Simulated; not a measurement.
`C[CH](Cl)[ZnH]` → 2 C• + Cl• + 5 H• + Zn (atom)  (atomization)

Program: an electronic-structure code. Geometries: PBE0-D4/def2-TZVP. ΔE: electronic, gas phase. CBS: MP2 limit from def2 TZ/QZ plus the TZ coupled-cluster correction, frozen cores. This one scheme is used for every species, atoms too. DFT in def2-TZVPP. B3LYP here is the variant with VWN-RPA as its local correlation; programs differ in this. Open shells (•) are unrestricted, without spin–orbit coupling. Spin–orbit coupling would lower the free atoms: a little for C, Cl. Scalar relativity is left out up to krypton.

```
             level  ΔE (kcal/mol)
         r2SCAN-D4          684.0
           ωB97M-V          680.5
            r2SCAN          682.9
             B3LYP          666.0
    MP2/def2-TZVPP          672.0
SCS-MP2/def2-TZVPP          666.6
   CCSD/def2-TZVPP          651.1
     HF/def2-QZVPP          498.0
```

Question: What does CCSD(T)/CBS give? (Estimate.)

Answer: The calculation gave: +677.0 kcal/mol. The listed levels differ from it by 7.0, 3.5, 5.9, -11.0, -5.0, -10.4, -25.9, -179.0 kcal/mol.

Largest T1 diagnostic among the species: 0.017.

From PBE to PBE0 (25 % exact exchange), in def2-TZVPP and without D4, ΔE moves by −7.3 kcal/mol: exact exchange takes away binding that semilocal exchange gives to molecules. The D4 term adds +7.1 kcal/mol with B3LYP and +3.7 kcal/mol with PBE0; it sums over pairs of atoms, weighted by their polarisabilities, and B3LYP, whose exchange is more repulsive, gets the larger term.

For atomizations the MP2-based limit and the directly extrapolated one differ by several kJ/mol either way, and by 10 to 25 for some Ge, Se and Sn compounds, so smaller differences from it don't rank the levels.

Wall-clock times of runs on species here (9 atoms): PBE0-D4/def2-TZVPP single point, 3.2 s; r2SCAN-D4/def2-TZVPP single point, 5.5 s; wB97M-V/def2-TZVPP single point, 12 s; PBE0-D4/def2-TZVP relaxation, 26 s. They ran on 4 threads of Arm Neoverse V1. The hosts were shared, so the times are rough. The program was a development build.
